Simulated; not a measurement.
Coupled-cluster diagnostics for cis-NiH2(NH3)2 (NiN2H8).

Geometry of the singlet (PBE0-D4/def2-SVP):

```xyz
11

Ni    0.563   -0.083    0.611
H     0.745    0.343    2.006
H     1.866   -0.727    0.828
N     0.566   -0.787   -1.243
H     1.425   -0.449   -1.681
H    -0.196   -0.618   -1.902
H     0.681   -1.798   -1.165
N    -1.173    0.876    0.584
H    -0.972    1.842    0.847
H    -1.726    0.495    1.353
H    -1.778    0.906   -0.239
```

Correlated methods freeze 7 core orbitals; core or outer-core shells of Ni are correlated, in sets that lack core-valence functions. In CCSD on the charge 1 doublet the largest single amplitude is 0.25, so its Hartree–Fock determinant may place the open shell otherwise than the density functionals do. The name describes the singlet; other states may take another shape. At PBE0-D4/def2-TZVP a singlet of charge 0 lies 0.60 eV below the triplet, each at its own geometry.

Geometry of the charge 0 triplet (PBE0-D4/def2-SVP):

```xyz
11

Ni   -0.684    0.440   -0.647
H    -0.114    1.958   -0.675
H    -1.616   -0.850   -0.959
N     1.144   -0.510   -1.069
H     1.157   -1.498   -0.820
H     1.960   -0.057   -0.658
H     1.268   -0.465   -2.080
N    -0.741    0.256    1.448
H    -1.652    0.609    1.744
H    -0.040    0.818    1.929
H    -0.683   -0.703    1.788
```

Estimate the CCSD(T) correlation energy, the shares of MP2 and (T), T1 and the reference's ⟨S²⟩ for: charge 0, singlet, own geometry in def2-TZVP; charge 0, triplet, own geometry in def2-TZVP; charge 1, doublet, vertical in def2-TZVP; and the rough time on 4 threads of Arm Neoverse V2 on a shared host.


| state | basis | correlation (eV) | MP2 share (%) | (T) share (%) | T1 | ⟨S²⟩ (pure) | wall time | remarks |
| --- | --- | --- | --- | --- | --- | --- | --- | --- |
| charge 0, singlet, own geometry | def2-TZVP | -32.507 | 98.3 | 3.4 | 0.053 | 0.00 (0.00) | 42 s | large T1 (0.053), restricted SCF unstable |
| charge 0, triplet, own geometry | def2-TZVP | -28.846 | 96.7 | 2.6 | 0.029 | 2.02 (2.00) | 3.1 min | – |
| charge 1, doublet, vertical | def2-TZVP | -29.848 | 95.3 | 3.1 | 0.053 | 1.38 (0.75) | 3.6 min | large T1 (0.053), spin-contaminated (⟨S²⟩ 1.38) |
Customary marks for T1 are 0.02 (closed shells), 0.045 (open shells) and about 0.05 (3d metals). T1 exceeds 0.02 in 3 of 3 rows and 0.045 in 2; the higher it lies, the less the single-reference result can be trusted.
